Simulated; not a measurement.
CHOS, SMILES `O=C[S+]` (charge 1, multiplicity 3).

Z-matrix (Å, degrees):
```
C
O 1 1.1849
H 1 1.0958 2 130.96
S 1 1.8558 3 123.73 2 179.99
```
Charge +1, spin multiplicity 3.

Frozen-core energies in cc-pVDZ from the program at a geometry from B3LYP-D3(BJ)/def2-TZVP; the HF reference has <S^2> = 2.17 and the T1 diagnostic is 0.055.

```tsv
level	energy (Ha)
HF	-510.47659
MP2	-510.85519
CCSD	-510.89700
```

**Question.** Estimate the energies of CCSD(T), CCSDT and CCSDT(Q), and give each level's difference from CCSDT(Q).

**Answer.** 
```json
[
 {"level": "MP2", "energy (Ha)": "-510.85519", "difference from CCSDT(Q) (mHa)": "61.46"},
 {"level": "CCSD", "energy (Ha)": "-510.89700", "difference from CCSDT(Q) (mHa)": "19.64"},
 {"level": "CCSD(T)", "energy (Ha)": "-510.91283", "difference from CCSDT(Q) (mHa)": "3.82"},
 {"level": "CCSDT", "energy (Ha)": "-510.91464", "difference from CCSDT(Q) (mHa)": "2.01"},
 {"level": "CCSDT(Q)", "energy (Ha)": "-510.91665", "difference from CCSDT(Q) (mHa)": "0.00"}
]
```
